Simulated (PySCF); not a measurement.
A PySCF script (with the pyscf-properties extension) for the NMR shieldings of SMILES [SiH2]([SiH2][Se]C)C(=O)O, C₂H₈O₂SeSi₂, on a GFN2-xTB geometry:

```python
import basis_set_exchange as bse
import numpy as np
from pyscf import gto, dft
from pyscf.prop import nmr

atoms = """
C     3.025503    0.652167   -0.297162
Se    1.114253    1.054152   -0.222064
Si    0.360800   -1.086079   -0.505487
Si   -1.959097   -1.077922   -0.469974
C    -2.471719    0.579769    0.348559
O    -3.304656    0.761580    1.196539
O    -1.733377    1.577690   -0.161235
H     3.288394   -0.018035    0.516234
H     3.560842    1.591023   -0.191899
H     3.260498    0.195569   -1.254350
H     0.943703   -1.571766   -1.764149
H     1.001938   -1.889177    0.546611
H    -2.580579   -2.153902    0.299244
H    -2.560638   -1.045342   -1.806168
H    -1.950280    2.438263    0.237734
"""
names = dict.fromkeys(["C", "Se", "Si", "O", "H"], "pcSseg-1")
basis = {el: gto.basis.parse(bse.get_basis(n, elements=[el], fmt="nwchem")) for el, n in names.items()}
mol = gto.M(atom=atoms, basis=basis, charge=0, verbose=0)
mf = dft.RKS(mol, xc="PBE0")
mf.grids.level = 2
mf.grids.alignment = dft.numint.BLKSIZE   # the property module wants whole blocks of grid points
mf.conv_tol = 1e-9
mf.kernel()

calc = nmr.RKS(mf)   # GIAO
C = mf.mo_coeff
Co = C[:, mf.mo_occ > 0]
resp = mf.gen_response(singlet=True, hermi=2)
def vind(x):   # induced exchange potential for any number of trial vectors
    d = np.einsum("pi,xij,qj->xpq", C, 2 * x.reshape(-1, C.shape[1], Co.shape[1]), Co, optimize=True)
    return np.einsum("xpq,pi,qj->xij", resp(d - d.transpose(0, 2, 1)), C, Co, optimize=True).ravel()
mo1, _ = nmr.rhf.solve_mo1(calc, with_cphf=vind)
sigma = calc.kernel(mo1)
for i, s in enumerate(sigma):   # ppm
    print("%2d %-2s %9.2f" % (i, mol.atom_pure_symbol(i), np.trace(s) / 3))
```

**Question.** Give the expected output.

**Answer.** 
```
 0 C     174.98
 1 Se   2084.39
 2 Si    409.71
 3 Si    435.60
 4 C       5.10
 5 O    -193.00
 6 O      88.95
 7 H      29.76
 8 H      29.98
 9 H      29.76
10 H      27.10
11 H      27.00
12 H      27.63
13 H      27.28
14 H      25.26
```

These numbers come from an equivalent density-fitted implementation of the same equations, which agrees with the script to about 0.01 ppm for H and up to a few tenths of a ppm for heavy atoms, so last digits may differ.

Relativistic effects, spin–orbit coupling among them, are left out; they matter for Se and for the light atoms bonded to it.

Size and cost of the density-fitted run: 197 basis functions, 35 s wall time on 1 thread of an Arm Neoverse V2, shared host; peak memory 1 GiB.
